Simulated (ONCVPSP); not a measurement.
Plane-wave convergence, ONCV potential for Es (Z = 99)

Es, optimised norm-conserving Vanderbilt (ONCV), made with ONCVPSP 4.0.1 (PBE, fully relativistic). Core [Xe] 4f14 5d10, reference 5f11 6s2 6p6 7s1 (charge +1). Waves: 6s+7s: rc 2.10 bohr, ncon 4, nbas 7, qcut 7.2 1/bohr, 2 projectors; 6p: rc 2.45 bohr, ncon 5, nbas 8, qcut 6.3 1/bohr, 3 projectors, debl 3.9 Ha; d scattering state at 0.11 Ha: rc 1.90 bohr, ncon 4, nbas 7, qcut 5 1/bohr, 2 projectors, debl 3.8 Ha; 5f: rc 1.45 bohr, ncon 4, nbas 9, qcut 12.8 1/bohr, 2 projectors, debl 0.3 Ha. Local part: polynomial inside 0.95 bohr (lpopt 5, dvloc0 4 Ha). Core correction: Teter function, fcfact 3.5, rcfact 1.15.

Open shells are filled in proportion to 2j + 1.

In the d channel the program set the typed energies aside and used 0.050, 3.850 Ha (j = l + 1/2; the other j can differ). In the f channel the program set the typed energies aside and used -0.379, 0.250 Ha (j = l + 1/2; the other j can differ).

Problem. For each optimised wave give the share of its norm inside rc, the residual kinetic energy above qcut (Ha) and the cutoffs (Ha) for errors of 10, 1, 0.1 and 0.01 mHa per electron.

Solution.

```json
{"wave": "6s", "norm inside rc": "0.961", "residual KE": "1.2e-07", "10 mHa": "12.0", "1 mHa": "15.7", "0.1 mHa": "18.7", "0.01 mHa": "21.3"}
{"wave": "7s", "norm inside rc": "0.080", "residual KE": "5.7e-08", "10 mHa": "9.8", "1 mHa": "14.4", "0.1 mHa": "18.1", "0.01 mHa": "21.0"}
{"wave": "6p j=3/2", "norm inside rc": "0.891", "residual KE": "1.8e-06", "10 mHa": "8.7", "1 mHa": "13.2", "0.1 mHa": "15.9", "0.01 mHa": "18.2"}
{"wave": "p projector 2 j=3/2", "norm inside rc": "0.143", "residual KE": "1.4e-05", "10 mHa": "10.5", "1 mHa": "15.3", "0.1 mHa": "18.1", "0.01 mHa": "20.8"}
{"wave": "p projector 3 j=3/2", "norm inside rc": "0.088", "residual KE": "7.0e-04", "10 mHa": "14.6", "1 mHa": "18.9", "0.1 mHa": "41.7", "0.01 mHa": "54.3"}
{"wave": "6p j=1/2", "norm inside rc": "0.966", "residual KE": "9.8e-07", "10 mHa": "6.2", "1 mHa": "8.0", "0.1 mHa": "14.6", "0.01 mHa": "17.3"}
{"wave": "p projector 2 j=1/2", "norm inside rc": "0.158", "residual KE": "1.8e-05", "10 mHa": "7.1", "1 mHa": "14.0", "0.1 mHa": "17.9", "0.01 mHa": "21.1"}
{"wave": "p projector 3 j=1/2", "norm inside rc": "0.111", "residual KE": "3.6e-04", "10 mHa": "13.7", "1 mHa": "17.2", "0.1 mHa": "29.2", "0.01 mHa": "45.1"}
{"wave": "d projector 1 j=5/2", "norm inside rc": "0.079", "residual KE": "5.1e-05", "10 mHa": "3.6", "1 mHa": "5.4", "0.1 mHa": "10.8", "0.01 mHa": "24.4"}
{"wave": "d projector 2 j=5/2", "norm inside rc": "0.108", "residual KE": "3.9e-03", "10 mHa": "10.2", "1 mHa": "14.7", "0.1 mHa": "50.4", "0.01 mHa": "66.5"}
{"wave": "d projector 1 j=3/2", "norm inside rc": "0.229", "residual KE": "1.2e-04", "10 mHa": "4.6", "1 mHa": "6.4", "0.1 mHa": "13.2", "0.01 mHa": "39.4"}
{"wave": "d projector 2 j=3/2", "norm inside rc": "0.114", "residual KE": "3.8e-03", "10 mHa": "9.6", "1 mHa": "14.4", "0.1 mHa": "30.4", "0.01 mHa": "58.6"}
{"wave": "5f j=7/2", "norm inside rc": "0.757", "residual KE": "2.3e-07", "10 mHa": "51.0", "1 mHa": "60.2", "0.1 mHa": "67.7", "0.01 mHa": "73.3"}
{"wave": "f projector 2 j=7/2", "norm inside rc": "0.032", "residual KE": "1.9e-08", "10 mHa": "37.0", "1 mHa": "49.4", "0.1 mHa": "59.4", "0.01 mHa": "67.5"}
{"wave": "5f j=5/2", "norm inside rc": "0.783", "residual KE": "2.6e-07", "10 mHa": "51.6", "1 mHa": "60.6", "0.1 mHa": "68.1", "0.01 mHa": "73.6"}
{"wave": "f projector 2 j=5/2", "norm inside rc": "0.027", "residual KE": "2.0e-08", "10 mHa": "36.9", "1 mHa": "49.4", "0.1 mHa": "59.4", "0.01 mHa": "67.5"}
```

The occupied waves need 61 Ha and 68 Ha for 1 and 0.1 mHa. Note: ghosts flagged at negative energy: s at -382.9 eV; GHOST(+) flagged for p3/2 at 30.2 eV, d5/2 at 102.0 eV, d3/2 at 116.0 eV, p1/2 at 119.1 eV. A true bound ghost makes a file unfit for plane-wave use.

Time and hardware: the ONCVPSP run behind this took 11 s of wall time on one thread (processor not recorded).
